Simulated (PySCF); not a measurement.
NMR parameters of Zr(C5H4CH2OH)Cl3

Zr(C5H4CH2OH)Cl3, C6H7Cl3OZr, point group C1.

Geometry:
```csv
atom,x (Å),y (Å),z (Å)
Zr1,-0.359,-0.585,-1.672
C2,0.302,0.388,0.516
C3,1.226,1.573,0.591
O4,1.033,2.319,1.760
C5,-1.117,0.452,0.460
C6,-1.622,-0.869,0.450
C7,-0.520,-1.761,0.516
C8,0.662,-0.986,0.569
H9,2.269,1.223,0.473
H10,1.027,2.260,-0.246
H11,1.222,1.751,2.514
H12,-1.705,1.367,0.413
H13,-2.671,-1.157,0.381
H14,-0.577,-2.849,0.508
H15,1.681,-1.370,0.603
Cl16,1.868,-0.565,-2.445
Cl17,-1.383,1.287,-2.668
Cl18,-1.395,-2.461,-2.644
```

GIAO calculations in PySCF on the PBE0-D3(BJ)/def2-SVP structure: isolated species, scalar relativity only through the core potential, equivalent atoms averaged; basis pcSseg-1 (def2-TZVP on Zr).

(1) Give the isotropic shieldings (ppm) with KT2, PBE0.

(2) And the chemical shifts, against references computed in the same way?

(3) Which part of the shielding of Cl16/Cl17/Cl18 depends on the functional?

Results:

(1) 
```csv
atoms,environment,KT2,PBE0
Cl16/Cl17/Cl18,chlorine bonded to Zr,449,485
O4,"oxygen bonded to C, H",260.1,277.3
C2,"carbon bonded to 3 C, Zr",54.5,47.1
C5/C8,"carbon bonded to 2 C, Zr, H",69.3,60.7
C6/C7,"carbon bonded to 2 C, Zr, H",71.5,63.6
C3,"carbon bonded to C, O, 2 H",119.1,122.3
H12/H15,"hydrogen on a carbon bonded to 2 C, Zr",24.54,24.41
H13/H14,"hydrogen on a carbon bonded to 2 C, Zr",24.81,24.72
H9/H10,"hydrogen on a carbon bonded to C, O",26.56,26.77
H11,hydrogen on an oxygen bonded to C,30.94,30.95
HOMO–LUMO gap (eV),–,3.70,5.74
```

(2) 
| atoms | nucleus, reference | KT2 | PBE0 |
| --- | --- | --- | --- |
| Cl16/Cl17/Cl18 | ³⁵Cl, HCl | 494 | 458 |
| O4 | ¹⁷O, H2O | 70.5 | 57.3 |
| C2 | ¹³C, TMS | 128.8 | 137.3 |
| C5/C8 | ¹³C, TMS | 113.9 | 123.7 |
| C6/C7 | ¹³C, TMS | 111.7 | 120.8 |
| C3 | ¹³C, TMS | 64.1 | 62.1 |
| H12/H15 | ¹H, TMS | 6.64 | 6.86 |
| H13/H14 | ¹H, TMS | 6.36 | 6.55 |
| H9/H10 | ¹H, TMS | 4.61 | 4.50 |
| H11 | ¹H, TMS | 0.24 | 0.32 |

(3) Diamagnetic: KT2 1151, PBE0 1149 ppm; paramagnetic: KT2 -703, PBE0 -664 ppm. The diamagnetic part, set mainly by inner electrons, hardly moves; the paramagnetic part goes with low-lying magnetically allowed excitations and carries the spread.

Zr is described by an effective core potential, so it has no shielding of its own here; spin–orbit effects on the atoms bonded to it, which can be large, are absent, and the values of these neighbours are rough. The averaged Cl atoms aren't alike in the static structure (σ from 429 to 459 ppm); the average presumes fast exchange among these sites. Experimental scales use liquid or dissolved standards, which lie at an offset from isolated H2O (liquid H2O: subtract about 36 ppm).

Wall times with 18 atoms in the input: PBE0/pcSseg-1 Zr:def2-TZVP NMR shielding, 4.4 min; KT2/pcSseg-1 Zr:def2-TZVP NMR shielding, 5 min. They ran on one thread of Intel Xeon at 2.5 GHz. Each time covers all that its run computed. The hosts were shared with other jobs, which can slow a run.
